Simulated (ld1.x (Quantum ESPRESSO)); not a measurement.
**What one change does to a pseudopotential (polonium, TM)**

* Element: Po
* Generator: ld1.x (Quantum ESPRESSO) 7.5
* Type: norm-conserving Troullier–Martins (Kleinman–Bylander form)
* Functional: PBE
* Relativity: scalar-relativistic
* Frozen core: [Xe] 4f14
* Valence charge: 16
* Reference configuration: 5d10 6s1 6p5
* Partial waves: 6s (bound): rc 1.45 bohr; 6p (bound): rc 2.15 bohr; 5d (bound): rc 1.80 bohr
* Local potential: all-electron potential smoothed inside 1.35 bohr (lloc = -2)
* Core correction: Bessel-smoothed model core, default radius (core density twice the valence density)

All-electron outer shells of the reference configuration (PBE, scalar-relativistic, ld1.x):

```json
{"shell": "5s", "level (eV)": "-173.62", "outermost node (bohr)": "0.43", "outermost maximum (bohr)": "0.76"}
{"shell": "5p", "level (eV)": "-107.88", "outermost node (bohr)": "0.47", "outermost maximum (bohr)": "0.83"}
{"shell": "5d", "level (eV)": "-34.80", "outermost node (bohr)": "0.50", "outermost maximum (bohr)": "0.99"}
{"shell": "6s", "level (eV)": "-17.89", "outermost node (bohr)": "0.96", "outermost maximum (bohr)": "1.77"}
{"shell": "6p", "level (eV)": "-6.26", "outermost node (bohr)": "1.10", "outermost maximum (bohr)": "2.27"}
```

Change: reference 5d10 6s2 6p4.

Cutoffs: the cutoffs (Ry, on a coarse ladder) from which the occupation-weighted sum of valence levels, in a spherical-Bessel basis at the reference potential, stays within 10 and 1 mRy of its value at 400 Ry; they do not see the model core or the augmentation charge, which bear on the density cutoff. Errors are all-electron minus pseudo energies relative to the spin-unpolarised reference configuration.

What does the change do?

The potential gets harder (60 Ry and 120 Ry → 70 Ry and 160 Ry); both files keep a bound ghost (s).

```tsv
quantity	base	changed
cutoff, loose	60 Ry	70 Ry
cutoff, tight	120 Ry	160 Ry
loose cutoff by channel (10 mRy a level)	s 40 Ry, p 10 Ry, d 50 Ry	s 40 Ry, p 8 Ry, d 50 Ry
bound ghosts	s	s
largest error over its own tests, meV	+78	+506
s: phases at 2.34 bohr within 0.05 rad from the reference energy up to (Ry; the scan ends near 5)	3.7	3.8
p: phases at 2.34 bohr within 0.05 rad from the reference energy up to (Ry; the scan ends near 5)	-0.1	-0.1
d: phases at 2.34 bohr within 0.05 rad from the reference energy up to (Ry; the scan ends near 5)	to the end of the scan	to the end of the scan
```

 A true bound ghost makes a file unfit for plane-wave use even where its test errors are small: the radial tests pick states by their node count and pass the ghost by.

The phases are scanned on a grid, which can step over a narrow ghost, so a range of agreement may be shorter than given.

Timing: of two timed runs behind this, the shorter took 2.2 s of wall time and the longer 3.2 s, on one thread (processor not recorded).
